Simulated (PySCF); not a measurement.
The PySCF input:
```python
from pyscf import gto, scf, dft

mol = gto.Mole()
mol.atom = '''
    O     1.30260000   -0.68770000    0.16370000
    C     0.54770000    0.48680000   -0.07300000
    C    -0.89320000    0.05090000   -0.34010000
    O    -1.44480000   -0.61330000    0.76470000
    H     2.21430000   -0.44810000    0.34940000
    H     0.57520000    1.14410000    0.80610000
    H     0.93500000    1.03380000   -0.94260000
    H    -1.51960000    0.92540000   -0.52550000
    H    -0.90580000   -0.59780000   -1.22740000
    H    -0.81140000   -1.29420000    1.02450000
'''
mol.basis = '6-31g**'
mol.spin = 2
mol.verbose = 4
mol.build()

mf = dft.UKS(mol)
mf.xc = 'camb3lyp'
mf.grids.atom_grid = (99, 590)
mf.grids.prune = None
mf.kernel()
```

Task: Give the number of basis functions at the level CAMB3LYP/6-31G** (PySCF).

Result: 86

Task: Predict the total energy from CAMB3LYP/6-31G**.

Result: -229.848444 Ha

Task: Predict the dipole moment from CAMB3LYP/6-31G**.

Result: 2.38 D

Task: Estimate the HOMO energy that CAMB3LYP/6-31G** returns for this input.

Result: -0.89 eV

Task: Estimate the Mulliken (on the basis functions themselves) charges in atom order that CAMB3LYP/6-31G** returns for this input.

Result: O1 -0.29, C2 -0.01, C3 -0.05, O4 -0.20, H5 0.01, H6 0.13, H7 0.08, H8 0.11, H9 0.17, H10 0.05

These values belong to a triplet of ethylene glycol at the fixed geometry given, an excited state: the molecule's ground state is a closed-shell singlet. The HOMO is the highest occupied spin-up level. The SCF solution isn't shown to be the lowest triplet.
